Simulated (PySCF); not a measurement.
Structure with atom numbers: `[BH2:1][S:2][B:3]([CH3:4])[PH2:5]`. Hydrogens are named by the atom that carries them.

Geometry: PBE0-D3(BJ)/def2-SVP; GIAO absolute shieldings from PySCF 2.14, gas phase, non-relativistic, averaged over equivalent atoms.

At PBE0/cc-pVTZ (256 basis functions, 36 s wall time on 1 thread of an Arm Neoverse V1, shared host):
```tsv
atoms	σ (ppm)
B3	13.3
B1	31.1
S2	333.8
C4	168.9
P5	504.1
H(B1)	23.75
H(P5)	28.07
H(C4)	29.85
```

Task: Predict the values at B97-D/pcSseg-2 on the same geometry.

Result: 
| atoms | σ at B97-D/pcSseg-2 | change |
| --- | --- | --- |
| B3 | 8.3 | -5.0 |
| B1 | 27.1 | -4.0 |
| S2 | 293.1 | -40.7 |
| C4 | 161.1 | -7.8 |
| P5 | 470.8 | -33.3 |
| H(B1) | 24.14 | +0.39 |
| H(P5) | 28.18 | +0.11 |
| H(C4) | 29.95 | +0.10 |

The largest change is at S2 (sulfur bonded to 2 B). Cost: 292 basis functions, 38 s wall time on 1 thread of an Intel Xeon 6975P-C, shared host.

A carbon bonded to boron is broadened by the quadrupolar boron nucleus and is often missing from a measured spectrum.
